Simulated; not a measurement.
Basis sets compared for CH30Si21, an alloyed nanocrystal cut from the lattice of silicon (1 C, side). The state is a singlet with charge 0. Geometry PBE-D4/def2-SVP. The program on 2 threads of AMD EPYC 7R13 on a shared host and a share (18 GiB) of an NVIDIA H100 80GB HBM3; times are rough, and most runs start from earlier orbitals.

Cartesian coordinates in Å:
```
C -1.063 0.767 -3.449
Si 0.670 -3.739 -1.560
Si -1.473 4.224 -2.726
Si 1.867 2.518 -2.385
Si 0.282 -0.123 -0.338
Si -0.092 3.494 0.810
Si 3.695 -1.823 -0.115
Si 2.063 -4.666 1.900
Si 1.653 -1.049 3.063
Si -3.110 1.606 -0.670
Si -1.776 0.659 2.791
Si -1.376 -2.980 1.591
Si -0.169 2.449 -3.576
Si 1.730 -1.646 -1.392
Si -1.597 0.144 -1.726
Si 0.109 -4.509 0.593
Si -2.035 3.693 -0.506
Si 1.385 1.941 -0.159
Si -0.318 -0.893 1.793
Si -0.703 2.750 2.960
Si 3.132 -2.572 2.046
Si -3.711 0.812 1.461
H -1.970 0.815 -4.091
H -0.398 -0.007 -3.895
H -0.577 -3.609 -2.399
H 1.586 -4.733 -2.234
H -2.737 4.396 -3.534
H -0.677 5.503 -2.814
H 2.878 1.553 -2.955
H 2.436 3.912 -2.488
H 0.576 4.847 0.900
H 4.657 -2.795 -0.754
H 4.369 -0.476 -0.035
H 3.000 -5.675 1.283
H 1.706 -5.145 3.286
H 2.284 0.319 3.152
H 1.326 -1.506 4.464
H -4.346 1.774 -1.529
H -2.137 0.154 4.170
H -2.609 -2.822 0.737
H -1.804 -3.474 2.951
H 0.121 2.730 -5.033
H 2.052 -1.131 -2.778
H -2.248 -1.213 -1.874
H -0.536 -5.873 0.492
H -2.950 4.721 0.118
H 2.625 1.805 0.692
H 0.519 2.615 3.835
H -1.633 3.750 3.603
H 4.386 -2.712 2.879
H -4.363 -0.545 1.362
H -4.702 1.765 2.084
```

Single mean-field runs in def2-SVP, def2-TZVP are fitted with def2-universal-jkfit.

Binding counts from free atoms (C triplet, Si triplet, H doublet) in the same basis, without a counterpoise term.

```json
{"level": "PBE-D4/def2-SVP (with forces)", "functions": "542", "energy (Eh)": "-6130.7433", "HOMO (eV)": "-6.17", "LUMO (eV)": "-2.09", "binding per atom (eV)": "3.36", "wall time": "7 s"}
{"level": "PBE0-D4/def2-SVP", "functions": "542", "energy (Eh)": "-6131.3775", "HOMO (eV)": "-7.14", "LUMO (eV)": "-1.45", "binding per atom (eV)": "3.36", "wall time": "8.5 s"}
```

Task: Estimate the rows for PBE-D4/def2-TZVP, PBE0-D4/def2-TZVP.

Result: 
```csv
level,functions,energy (Eh),HOMO (eV),LUMO (eV),binding per atom (eV),wall time
PBE-D4/def2-TZVP,988,-6132.8790,-6.16,-2.23,3.36,6.5 s
PBE0-D4/def2-TZVP,988,-6133.4900,-7.09,-1.55,3.36,11 s
```
